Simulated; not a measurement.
Reactions of `OC(O)C[SiH3]`.

Gas-phase electronic energies from the program, PBE0-D4/def2-TZVP geometries. CBS: MP2 limit from def2 TZ/QZ plus the TZ coupled-cluster correction, frozen cores. This one scheme is used for every species. Functionals use def2-TZVPP. B3LYP here is the variant with VWN-RPA as its local correlation; programs differ in this. Elements past krypton have def2 core potentials. For In, Se outer-core shells are correlated without core-valence functions, which leaves a few kJ/mol of doubt a bond. Scalar relativity is left out up to krypton. One conformer a species, not always the lowest.

```tsv
reaction	CCSD/CBS(def2) (eV)	B3LYP-D4 (eV)	CCSD(T)/CBS(def2) (eV)
`OC(O)C[SiH3]` + `C[SeH]` → `C[Se]C(O)O` + `C[SiH3]`	0.10	0.04	0.08
`OC(O)C[SiH3]` → `CC[SiH](O)O`	-3.41	-3.30	-3.37
`OC(O)C[SiH3]` + `COC(N)O` → `NC(O)O[SiH3]` + `CCC(O)O`	-1.45	-1.38	-1.42
`OC(O)C[SiH3]` + `C=C[Si](N)(O)F` → `C=C[Si](N)(F)O[SiH3]` + `CC(O)O`	-1.19	-1.19	-1.15
`OC(O)C[SiH3]` + `C[CH2][InH2]` → `[SiH3][CH2][InH2]` + `CCC(O)O`	-0.36	-0.30	-0.35
`OC(O)C[SiH3]` + `[OH][AlH][SiH3]` → `[SiH3]C[O][AlH][SiH3]` + `OCO`	0.94	0.80	0.95
`OC(O)C[SiH3]` + `[OH][In]([Cl])[O][SiH3]` → `[SiH3][O][In]([Cl])[O][SiH3]` + `CC(O)O`	-1.17	-1.13	-1.12
`OC(O)C[SiH3]` + `CCBS` → `CCBS[SiH3]` + `CC(O)O`	-0.61	-0.59	-0.61
`OC(O)C[SiH3]` + `COC(=O)O` → `O=C(O)O[SiH3]` + `CCC(O)O`	-1.39	-1.31	-1.37
`OC(O)C[SiH3]` + `OCO` → `OCO[SiH3]` + `CC(O)O`	-0.88	-0.88	-0.84
```

Largest T1 diagnostic: 0.015, for `[OH][In]([Cl])[O][SiH3]`.

Wall-clock times of runs on species here (6 to 15 atoms): PBE0-D4/def2-TZVPP single point (23 runs), 0.7 to 18 s each on 2 to 4 threads, plus one NVIDIA H100 GPU for one of the runs; PBE0-D4/def2-TZVP vibrational analysis (16 runs), 18 s to 4.5 min each on 2 to 4 threads. They ran on various AMD EPYC, Arm Neoverse and Intel Xeon processors (where recorded). Some hosts and some GPUs were shared, so the times are rough. The program was a development build.
